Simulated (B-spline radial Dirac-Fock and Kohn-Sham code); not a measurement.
## Lr⁵⁶⁺: eigenvalues, ΔSCF and the reference

System: the Lr⁵⁶⁺ ion, [Kr] 4d10 4f1.

The density-functional columns are spherical, spin-unpolarised Dirac-Kohn-Sham results without Breit or QED terms: −ε is minus the orbital energy of the initial state and ΔSCF the difference of two total energies. The reference in the last column comes from ΔSCF Dirac-Fock with Breit, self-energy and vacuum polarisation, finite nucleus, configuration average. All numbers are from an atomic code on a B-spline grid, in eV; a selection of levels is shown. The Kohn-Sham columns are given as differences from the reference. For the 1s level of heavy atoms much of the gap between ΔSCF and the reference is the Breit and QED part, -1105.8 eV here; for other levels the error of the functional can be larger.

| level | LDA −ε − DF | LDA ΔSCF − DF | Dirac-Fock |
| --- | --- | --- | --- |
| 1s | +144.4 | +1119.8 | 155925.6 |
| 2s | -213.6 | +5.4 | 33053.4 |
| 2p1/2 | -112.8 | +169.3 | 32064.8 |
| 2p3/2 | -191.4 | +17.9 | 25319.0 |
| 3s | -150.4 | -64.3 | 10838.8 |
| 3p1/2 | -118.0 | -25.6 | 10392.9 |
| 3p3/2 | -120.5 | -41.4 | 8751.2 |
| 3d3/2 | -93.2 | -1.3 | 8082.5 |
| 3d5/2 | -97.4 | -9.5 | 7777.1 |
| 4s | -79.6 | -34.6 | 4801.1 |
| 4p1/2 | -62.9 | -16.9 | 4593.9 |
| 4p3/2 | -65.1 | -24.0 | 4069.7 |
| 4d3/2 | -39.7 | +3.2 | 3752.6 |
| 4d5/2 | -41.3 | +0.4 | 3655.2 |
| 4f | -42.1 | +4.0 | 3290.4 |

Values without a named source are computed, but for edge energies of neutral atoms, which are taken from tables.
